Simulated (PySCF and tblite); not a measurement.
The numbers below are computed, except where a source is named.
System: GaH2(NMe2), with the starting minimum (Å):

```
 1 Ga    0.955    1.635   -0.001
 2 H     1.728    1.978   -1.317
 3 H     0.870    2.479    1.312
 4 N     0.032    0.061   -0.003
 5 C    -0.731   -0.410    1.123
 6 C     0.003   -0.837   -1.128
 7 H    -1.800   -0.551    0.867
 8 H    -0.679    0.304    1.959
 9 H    -0.359   -1.387    1.493
10 H     0.599   -0.440   -1.963
11 H     0.410   -1.835   -0.869
12 H    -1.029   -0.999   -1.499
```

Two runs for the rotation about the Ga1–N4 bond (torsion H–Ga1–N4–C5 from 180° to 360°, rising) on the same PBE0-D3(BJ)/def2-SVP geometries. The first, BHandHLYP/pcSseg-1 + D3(BJ), gave a barrier of 15.6 kcal/mol. The second was started with:

```json
{"job": {"kind": "nmr", "xc": "BHandHLYP", "basis": "STO-3G", "pop": false}, "charge": 0, "multiplicity": 1}
```

```
coarse grid: 42672 points
cycle   1  E = -2036.1346324316  dE = -1.875e+00  |g| = 5.179e-01  |ddm| = 3.992e+00
cycle   2  E = -2032.7257238510  dE =  3.409e+00  |g| = 3.942e+00  |ddm| = 4.843e+00
cycle   3  E = -2036.2806082601  dE = -3.555e+00  |g| = 2.064e-01  |ddm| = 3.890e+00
cycle   4  E = -2036.2911334345  dE = -1.053e-02  |g| = 1.095e-01  |ddm| = 3.783e-01
cycle   5  E = -2036.2947294622  dE = -3.596e-03  |g| = 1.628e-02  |ddm| = 1.354e-01
cycle   6  E = -2036.2948408676  dE = -1.114e-04  |g| = 5.083e-03  |ddm| = 3.761e-02
cycle   7  E = -2036.2948561027  dE = -1.524e-05  |g| = 1.883e-03  |ddm| = 1.246e-02
cycle   8  E = -2036.2948629559  dE = -6.853e-06  |g| = 1.321e-03  |ddm| = 1.118e-02
final grid: 89680 points
cycle   9  E = -2036.2948673498  dE = -2.446e-06  |g| = 1.107e-03  |ddm| = 6.943e-03
cycle  10  E = -2036.2948686193  dE = -1.270e-06  |g| = 1.705e-03  |ddm| = 5.856e-03
cycle  11  E = -2036.2948697686  dE = -1.149e-06  |g| = 6.329e-04  |ddm| = 2.733e-03
cycle  12  E = -2036.2948720617  dE = -2.293e-06  |g| = 3.586e-04  |ddm| = 1.129e-02
```

Question: What is wrong with the second run, and what did it give?

Answer: Its fault: minimal basis. The SCF did not converge, so its numbers are no result; the barrier from its energies is 39.5 kcal/mol, off by 23.9.

Of two timed runs behind this (inputs of 12 atoms; 1 unconverged or failed), the shorter lasted 58 s of wall time and the longer 68 s, on one thread of AMD EPYC 9R45. The hosts were shared, so the times are rough.
